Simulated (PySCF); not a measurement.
## How a change of structure moves an absorption spectrum

Method used: TDDFT B3LYP/def2-SVPD, vertical, gas phase, core orbitals frozen in the response in PySCF. Geometries: GFN2-xTB; one conformer of each isolated species. Triplets are in the Tamm–Dancoff approximation. 'Strongest' means the level of largest summed f among the lowest 8 singlets; it needn't be the same kind of state in each.

Parent: `C=C/P=C/C`, with lowest singlet excitation energy 4.58 eV, S1–T1 gap 2.00 eV, LUMO energy -1.70 eV, energy of the strongest computed level 4.81 eV, HOMO energy -6.45 eV. Its spectrum: 4.58 eV (f 0.006); 4.81 eV (f 0.395); 5.69 eV (f 0.041); 5.97 eV (f 0.003); 6.30 eV (f 0.000).

Shifts from the parent:

```
                       change         SMILES  Δ S1 (eV)  Δ S1−T1 (eV)  Δ LUMO (eV)  Δ strongest (eV)  Δ HOMO (eV)
    vinyl replaced by 3-furyl  C/C=P/c1ccoc1      -0.37         -0.41        +0.07             +0.18        +0.18
    vinyl replaced by CH2SCH3      C/C=P/CSC      -1.14         -1.27        +0.03             +0.33        +0.43
      vinyl replaced by NMeEt   C/C=P/N(C)CC      -0.11         -0.19        +0.90             -0.34        +0.94
vinyl replaced by isopropenyl   C=C(C)/P=C/C      -0.10         -0.16        +0.08             +0.01        +0.03
    vinyl replaced by C2H4PH2      C/C=P/CCP      -0.52         -0.60        +0.20             +0.12        +0.33
            CH3 replaced by H         C=CP=C      -0.15         -0.24        -0.26             +0.18        -0.42
            CH3 replaced by F      C=C/P=C/F      +0.27         +0.32        -0.30             +0.04        -0.31
```

Q: Predict the same shifts for this change: vinyl replaced by CH2CF3 (`C/C=P/CC(F)(F)F`).

A: Δ lowest singlet excitation energy +0.26 eV, Δ S1–T1 gap 0.00 eV, Δ LUMO energy -0.20 eV, Δ energy of the strongest computed level +0.56 eV, Δ HOMO energy -0.74 eV. Spectrum: 256 nm (f 0.008); 231 nm (f 0.230); 198 nm (f 0.001); 188 nm (f 0.000); 182 nm (f 0.012). S1 falls most with vinyl replaced by CH2SCH3 (-1.14 eV), and it rises most with CH3 replaced by F (+0.27 eV). S1 is simply the lowest singlet of each species and needn't be the same kind of state throughout. Over these 8 changes the shifts of S1 and of the HOMO–LUMO gap correlate with r = 0.81.

Time and hardware: 9 timed runs behind this (TDDFT B3LYP/def2-SVPD; inputs of 9 to 19 atoms) took 7.3 s to 2.2 min of wall time each (median 37 s), on one thread of various Arm Neoverse and Intel Xeon processors (where recorded). Some hosts were shared with other jobs, which can slow a run.
